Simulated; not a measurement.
`[SiH3][SiH]1OC[SiH2]1` → `C1O[SiH2][SiH2]1` + `[SiH2]` at 700 K and 1 bar (silylene loss).

Calculated with an electronic-structure code (gas phase, PBE0-D4/def2-TZVP geometries, no zero-point term in ΔE). CCSD(T)/CBS adds triple-zeta CCSD(T) − MP2 to the extrapolated MP2 energy (def2 sets, frozen cores). This one scheme is used for every species.

```json
{"species": "`[SiH3][SiH]1OC[SiH2]1`", "CCSD(T)/CBS energy (Eh)": "-985.26385", "H − E (kJ/mol)": "314.6", "S (J/(mol·K))": "531.1"}
{"species": "`C1O[SiH2][SiH2]1`", "CCSD(T)/CBS energy (Eh)": "-694.98293", "H − E (kJ/mol)": "243.0", "S (J/(mol·K))": "425.1"}
{"species": "`[SiH2]`", "CCSD(T)/CBS energy (Eh)": "-290.19011", "H − E (kJ/mol)": "56.3", "S (J/(mol·K))": "240.4"}
```

H − E and S are ideal-gas, rigid-rotor, harmonic terms from PBE0-D4/def2-TZVP, for one conformer and one mirror image of each species. 1 Eh = 2625.50 kJ/mol, R = 8.31446 J/(mol·K).

**Question.** By hand: ΔE, ΔH, ΔS and ΔG.

**Answer.** ΔE = (-694.98293) + (-290.19011) − (-985.26385) = 0.09081 Eh = 238.4 kJ/mol. Δ(H − E) = 243.0 + 56.3 − 314.6 = -15.3, so ΔH = 223.1 kJ/mol. ΔS = 425.1 + 240.4 − 531.1 = 134.4 J/(mol·K). ΔG = 223.1 − 700 × (134.4)/1000 = 129.0 kJ/mol.

**Question.** By hand: the equilibrium constant, and the temperature at which ΔG would vanish if ΔH and ΔS stayed fixed.

**Answer.** log₁₀ K = −ΔG/(RT ln 10) = -9.6. ΔG = 0 at ΔH/ΔS = 1660 K.

The number of gas molecules changes by +1, which sets the sign of ΔS. A doubt of 5 kJ/mol in ΔE shifts log₁₀ K by 0.4 here. Other conformers and mirror images would add mixing entropy, several J/(mol·K) or more a flexible species. Modes under 60 cm⁻¹, often nearly free rotors, make the harmonic entropy too high. These are equilibria of isolated gas molecules and say nothing of rates. Largest T1 diagnostic: 0.014 (customary marks: 0.02 for closed shells, 0.045 for open ones).

Wall-clock times of runs on species here (3 to 13 atoms): PBE0-D4/def2-TZVP relaxation (3 runs), 1.3 to 49 s each; PBE0-D4/def2-TZVP vibrational analysis (3 runs), 0.9 s to 3.1 min each. They ran on 2 to 4 threads of Arm Neoverse V1 (where recorded). Some hosts were shared, and the program was a development build.
